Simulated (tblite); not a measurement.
A geometry optimisation, step by step.

Compound: C₄H₆ClNO (charge +1 and doublet state).
Bonds: N1–C2, C2–O3 (double), C2–C4, C4–C5, C5–C6, C6–Cl7. Hydrogens: H8, H9 on N1; H10 on C4; H11 on C5; H12, H13 on C6.
Bond orders are those of one Lewis drawing.

Computed with GFN2-xTB (tblite), gas phase: L-BFGS steps from a force-field or distance-geometry start until the largest atomic force falls under 0.01 eV/Å. 9 of its 87 geometries are shown.

Step 0: E = -615.5649 eV, largest atomic force 4.373 eV/Å
```
atom  x, y, z in Å  |  force x, y, z in eV/Å
N1     -2.294   -0.800   -0.773    0.327   0.175   0.043
C2     -1.063   -0.251   -0.761   -0.615  -0.464   0.327
O3     -0.561    0.287   -1.725    0.350   0.220  -0.074
C4     -0.369   -0.382    0.537    3.589   1.011   1.659
C5      0.958    0.102    0.829   -3.785  -1.009  -1.944
C6      1.778    0.812   -0.204    0.176  -0.422   1.480
Cl7     3.356    1.271    0.500    0.006   0.079  -0.243
H8     -2.816   -0.729   -1.634   -0.123  -0.047  -0.077
H9     -2.732   -1.259    0.017    0.174   0.132  -0.138
H10    -0.892   -0.893    1.357    0.188   0.264  -0.520
H11     1.349   -0.063    1.818    0.036   0.012   0.021
H12     1.988    0.167   -1.059   -0.171   0.049  -0.250
H13     1.295    1.738   -0.521   -0.152   0.001  -0.285
```

Step 11: E = -615.9152 eV, largest atomic force 0.170 eV/Å
```
atom  x, y, z in Å  |  force x, y, z in eV/Å
N1     -2.262   -0.778   -0.781    0.025   0.002  -0.011
C2     -1.042   -0.256   -0.743    0.042  -0.021   0.067
O3     -0.466    0.309   -1.655   -0.035  -0.019  -0.037
C4     -0.332   -0.387    0.575    0.017   0.053  -0.072
C5      0.893    0.082    0.798   -0.058   0.008  -0.077
C6      1.754    0.801   -0.182   -0.030  -0.016   0.036
Cl7     3.341    1.272    0.466   -0.108  -0.018  -0.115
H8     -2.809   -0.731   -1.632    0.066   0.042  -0.010
H9     -2.679   -1.233    0.017    0.021   0.025  -0.044
H10    -0.892   -0.886    1.351   -0.019  -0.010   0.020
H11     1.302   -0.074    1.785    0.138   0.012   0.098
H12     1.932    0.169   -1.069   -0.072   0.048   0.094
H13     1.256    1.714   -0.548    0.013  -0.104   0.051
```

Step 22: E = -615.9543 eV, largest atomic force 0.240 eV/Å
```
atom  x, y, z in Å  |  force x, y, z in eV/Å
N1     -2.195   -0.764   -0.814   -0.048  -0.026   0.015
C2     -0.966   -0.280   -0.718   -0.012  -0.012  -0.161
O3     -0.369    0.269   -1.631    0.162  -0.080  -0.027
C4     -0.318   -0.403    0.623   -0.062  -0.014  -0.009
C5      0.905    0.072    0.858   -0.052  -0.016   0.038
C6      1.679    0.820   -0.164   -0.005  -0.005   0.063
Cl7     3.329    1.266    0.295   -0.176  -0.101  -0.128
H8     -2.707   -0.651   -1.680    0.010  -0.001  -0.009
H9     -2.662   -1.200   -0.037   -0.094  -0.032   0.048
H10    -0.936   -0.863    1.377    0.077   0.018   0.132
H11     1.375   -0.098    1.818    0.007  -0.024   0.016
H12     1.735    0.130   -1.037    0.001   0.216  -0.023
H13     1.126    1.703   -0.509    0.193   0.078   0.045
```

Step 32: E = -616.0763 eV, largest atomic force 0.335 eV/Å
```
atom  x, y, z in Å  |  force x, y, z in eV/Å
N1     -2.175   -0.748   -0.854   -0.119  -0.069   0.152
C2     -0.911   -0.393   -0.693    0.058   0.064  -0.268
O3     -0.223   -0.037   -1.650    0.271   0.194  -0.030
C4     -0.333   -0.402    0.683    0.154  -0.097  -0.089
C5      0.895    0.097    0.882    0.104  -0.140   0.159
C6      1.643    0.878   -0.126   -0.185   0.038  -0.068
Cl7     3.368    1.094    0.103   -0.206  -0.210  -0.043
H8     -2.612   -0.637   -1.763    0.116  -0.126   0.065
H9     -2.720   -1.129   -0.103   -0.198   0.018   0.161
H10    -0.905   -0.847    1.492    0.049   0.091  -0.263
H11     1.384   -0.106    1.830   -0.011   0.147  -0.006
H12     1.408    0.374   -1.129   -0.093  -0.056   0.164
H13     1.177    1.857   -0.289    0.062   0.146   0.067
```

Step 43: E = -616.1870 eV, largest atomic force 0.212 eV/Å
```
atom  x, y, z in Å  |  force x, y, z in eV/Å
N1     -2.131   -0.756   -0.854   -0.010  -0.155  -0.047
C2     -0.860   -0.419   -0.730   -0.071   0.185   0.074
O3     -0.163   -0.059   -1.689   -0.040  -0.062   0.133
C4     -0.306   -0.434    0.655   -0.022   0.073  -0.035
C5      0.873    0.137    0.915    0.014  -0.088  -0.054
C6      1.602    0.930   -0.093   -0.054   0.076  -0.087
Cl7     3.337    0.848   -0.049    0.019  -0.065  -0.052
H8     -2.552   -0.789   -1.773    0.006   0.050  -0.022
H9     -2.712   -0.994   -0.062    0.071  -0.047  -0.029
H10    -0.892   -0.925    1.417    0.028   0.007  -0.053
H11     1.347   -0.004    1.876   -0.019   0.031   0.118
H12     1.176    0.486   -1.095    0.038   0.047   0.051
H13     1.277    1.979   -0.137    0.040  -0.051   0.003
```

Step 54: E = -616.2201 eV, largest atomic force 0.215 eV/Å
```
atom  x, y, z in Å  |  force x, y, z in eV/Å
N1     -2.099   -0.852   -0.863   -0.068   0.034  -0.071
C2     -0.874   -0.387   -0.716   -0.011   0.108  -0.025
O3     -0.210    0.048   -1.667    0.013  -0.011  -0.040
C4     -0.326   -0.387    0.659    0.123  -0.085   0.109
C5      0.849    0.178    0.927    0.141  -0.006  -0.035
C6      1.616    0.936   -0.089   -0.087   0.131  -0.012
Cl7     3.321    0.610   -0.206    0.008  -0.031   0.055
H8     -2.514   -0.833   -1.782   -0.091  -0.039  -0.191
H9     -2.688   -1.114   -0.091    0.025  -0.102   0.107
H10    -0.898   -0.907    1.407   -0.098   0.035   0.100
H11     1.276    0.096    1.922    0.009  -0.002  -0.048
H12     1.114    0.596   -1.095   -0.048   0.067   0.135
H13     1.429    2.018   -0.023    0.084  -0.097  -0.084
```

Step 64: E = -616.2481 eV, largest atomic force 0.079 eV/Å
```
atom  x, y, z in Å  |  force x, y, z in eV/Å
N1     -2.080   -0.915   -0.888    0.003  -0.012  -0.005
C2     -0.905   -0.340   -0.708   -0.024   0.013   0.015
O3     -0.292    0.207   -1.632    0.048   0.020  -0.059
C4     -0.344   -0.350    0.672    0.000   0.051   0.008
C5      0.826    0.230    0.931   -0.005   0.042   0.038
C6      1.638    0.944   -0.084   -0.044  -0.004   0.002
Cl7     3.238    0.300   -0.351    0.035  -0.023   0.017
H8     -2.498   -0.906   -1.811    0.016  -0.005   0.008
H9     -2.593   -1.351   -0.139   -0.017  -0.028   0.048
H10    -0.936   -0.825    1.439    0.021   0.008  -0.038
H11     1.228    0.210    1.940    0.001  -0.062  -0.019
H12     1.026    0.771   -1.058   -0.027   0.006  -0.016
H13     1.688    2.026    0.070   -0.006  -0.006   0.001
```

Step 75: E = -616.2510 eV, largest atomic force 0.021 eV/Å
```
atom  x, y, z in Å  |  force x, y, z in eV/Å
N1     -2.077   -0.917   -0.884   -0.002  -0.003  -0.007
C2     -0.910   -0.324   -0.711    0.004   0.003   0.003
O3     -0.298    0.220   -1.638    0.006   0.007   0.005
C4     -0.351   -0.331    0.668   -0.003   0.006   0.003
C5      0.826    0.233    0.931   -0.003  -0.002  -0.007
C6      1.637    0.942   -0.085    0.002  -0.004  -0.009
Cl7     3.244    0.302   -0.321    0.002   0.014  -0.003
H8     -2.498   -0.917   -1.804   -0.008  -0.018  -0.008
H9     -2.577   -1.359   -0.128   -0.011   0.004   0.000
H10    -0.943   -0.812    1.431   -0.006   0.005   0.006
H11     1.238    0.172    1.933    0.012  -0.003   0.001
H12     1.029    0.763   -1.062   -0.004  -0.006   0.001
H13     1.676    2.028    0.051    0.010  -0.004   0.015
```

Step 86: E = -616.2515 eV, largest atomic force 0.004 eV/Å
```
atom  x, y, z in Å  |  force x, y, z in eV/Å
N1     -2.077   -0.919   -0.885   -0.001  -0.002   0.001
C2     -0.914   -0.319   -0.709    0.000  -0.002   0.002
O3     -0.300    0.224   -1.637    0.000   0.001   0.001
C4     -0.356   -0.323    0.671    0.002  -0.003  -0.002
C5      0.829    0.227    0.929   -0.003   0.002  -0.001
C6      1.639    0.940   -0.085    0.001   0.000  -0.001
Cl7     3.251    0.314   -0.324   -0.002   0.001   0.000
H8     -2.492   -0.934   -1.808    0.001   0.001  -0.002
H9     -2.583   -1.353   -0.128    0.000   0.001   0.002
H10    -0.951   -0.797    1.435   -0.001   0.001  -0.001
H11     1.248    0.155    1.928    0.002  -0.002   0.003
H12     1.029    0.761   -1.062   -0.001   0.000  -0.002
H13     1.671    2.025    0.057    0.002   0.000   0.000
```

Problem. Summarise the path.

Solution. The energy falls by 15.83 kcal/mol from step 0 to step 86; nine tenths of that is first reached at step 43. It falls at every step. The largest force goes from 4.373 to 0.004 eV/Å. Among the bonds C4–C5 changes most, from 1.442 to 1.331 Å; the atoms move by 0.557 Å rms after alignment.

What follows is the cost of the whole relaxation. On one thread of an Arm Neoverse V1, shared host, this took 0.52 s of wall time.
